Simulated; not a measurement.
Results of a calculation; reference values are marked as such.
Initial-state core-level shifts of the californium ion Cf+ when its valence configuration changes from [Rn] 5f10 7s1. Code: a radial shooting solver on a logarithmic mesh with Libxc functionals. Model: scalar-relativistic Kohn-Sham, PBE, spin-polarised, spherical densities, point nucleus; open shells are filled with parallel spins first (spin-orbit coupling, left out, can overturn this in heavy ions). Shifts are changes of the shell-averaged eigenvalues in eV (positive: less bound).

valence               3d       4d       4f       5s
5f9 7s1 7p1       -8.381   -8.351   -8.378   -8.293
5f9 7s2           -6.876   -6.843   -6.871   -6.787
5f10 7p1          -1.639   -1.645   -1.643   -1.649
5f9 6d1 7p1       -7.024   -7.000   -7.031   -6.938
5f7 7s1 7p3      -27.224  -26.991  -27.101  -26.571
5f11              +5.553   +5.553   +5.572   +5.551
5f9.5 6d0.5 7p1   -4.285   -4.279   -4.292   -4.257
5f9 7p2           -9.933   -9.906   -9.932   -9.851
5f9 6d1 7s1       -5.416   -5.388   -5.419   -5.323

Cost: 10 timed runs behind this took 0.5 to 0.56 s of wall time each (median 0.54 s), on one thread (processor not recorded).
